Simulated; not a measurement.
Results of a calculation; reference values are marked as such.
Fe3+, configuration [Ar] 3d5. Code: a radial shooting solver on a logarithmic mesh with Libxc functionals. Model: scalar-relativistic Kohn-Sham, PBE, spin-polarised, spherical densities, finite nucleus; open shells are filled with parallel spins first; Fermi nuclear charge, rms radius 3.7377 fm.

Local quantities along the radius. ELF = 1/(1 + alpha^2) is the electron localisation function; alpha = (tau - tau_W)/tau_unif compares the Pauli kinetic energy density with that of the uniform gas (summed over spins). tau is taken from the large components.

r (bohr)	ELF	alpha
0.004819	1.000	0.01825
0.006275	1.000	0.02003
0.008106	0.999	0.02268
0.01056	0.999	0.02692
0.01374	0.999	0.03378
0.01775	0.998	0.04506
0.02312	0.996	0.06627
0.02986	0.989	0.1072
0.03889	0.961	0.2004
0.05063	0.847	0.4249
0.06541	0.547	0.9104
0.08517	0.296	1.544
0.11	0.337	1.403
0.1433	0.613	0.7942
0.1865	0.803	0.4948
0.241	0.806	0.4902
0.3138	0.504	0.9922
0.4053	0.180	2.137
0.5278	0.413	1.192
0.6872	0.762	0.5581
0.8877	0.797	0.5041
1.156	0.667	0.7065
1.493	0.374	1.293
1.944	0.110	2.840
2.532	0.019	7.126
3.27	0.002	23.09
4.258	0.000	130.7

On this mesh the ELF has minima near r = 0.097, 0.41 bohr, which separate the shells, and maxima near 0.21 (0.83), 0.78 (0.80).

The calculation behind this needed 0.21 s on one thread (processor not recorded).
